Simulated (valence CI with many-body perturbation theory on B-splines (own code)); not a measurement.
# Lr LXXIII: what the settings do

Computed by relativistic CI+MBPT: three valence electrons over a frozen Dirac-Fock core [Ar] 3d10, a basis of 6 s, 6 p, 5 d, 3 f, 1 g functions for each j, with the one-electron correlation potential Σ1 (screened to all orders), the two-electron term Σ2, the three-electron term Σ3, Breit, model QED; selected single and double excitations, second order for the rest, scaled by the run's own slope (own B-spline code, finite nucleus).

No measured spectrum was set against this ion. As an estimate, large intervals hold to a few tenths of a per cent, small ones and those within an open d or f shell to about a per cent.

The reference run has the lowest level (4s^2 4p1/2) J=1/2 and an ionisation energy of 6027.47 eV. Its largest variational space holds 3142 state functions.

Levels are named by their leading jj configuration (3d3/2^4 stands for four electrons in 3d with j = 3/2), which in mixed levels can hold well under half, so a name can repeat and another be missing. Letters in brackets count levels of one name in rising energy.

Changed runs:
A. correlating orbitals by l 3 3 3 2 1 → 5 6 5 0 2; screening of Σ1 on → off
B. orbitals per symmetry with explicit Σ2 and valence Breit (the others get mean screening factors) 5 → 3
C. highest l with Σ1, explicit Σ2 and valence Breit (higher l get mean screening factors) 3 → 2; scale of Σ2 1 → 0.8
D. size limit of the variational space 10000 → 100; second order for the rest on → off (bad on purpose)

Excitation energies of the reference run in cm⁻¹, and shifts in cm⁻¹:

| Level | Reference | A | B | C | D |
| --- | --- | --- | --- | --- | --- |
| (4s 4p1/2^2) J=1/2 | 1475370 | +1.7 | +5.6 | +131 | +207 |
| (4s^2 4p3/2) J=3/2 | 4772330 | +382 | +34 | -480 | +1208 |
| (4s 4p1/2 4p3/2) J=3/2 [a] | 6058160 | +93 | +22 | -1448 | +596 |
| (4s 4p1/2 4p3/2) J=5/2 | 6174040 | +272 | -8.1 | -817 | +949 |
| (4s 4p1/2 4p3/2) J=3/2 [b] | 6319390 | +474 | +17 | +136 | +1653 |
| (4s 4p1/2 4p3/2) J=1/2 | 6342570 | +496 | +25 | +838 | +534 |
| (4s^2 4d3/2) J=3/2 | 6965460 | +852 | +21 | +1519 | +1750 |
| (4p1/2^2 4p3/2) J=3/2 | 7785760 | +257 | +31 | +472 | +1596 |
| (4s^2 4d5/2) J=5/2 | 7862860 | +948 | +34 | +1059 | +1848 |
| (4s 4p1/2 4d3/2) J=3/2 [a] | 8138720 | +213 | +5.9 | -970 | +655 |
| (4s 4p1/2 4d3/2) J=5/2 | 8250770 | +500 | -16 | -379 | +1152 |
| (4s 4p1/2 4d3/2) J=1/2 | 8418860 | +874 | +17 | +1335 | +217 |
| Ionisation energy (eV) | 6027.47 | +0.08 | +0.014 | -0.06 | -0.13 |

Time and hardware: 5 timed runs behind this took 17 to 23 s of wall time each (median 20 s), on one thread of Arm Neoverse V1. The hosts were shared with other jobs, which can slow a run.
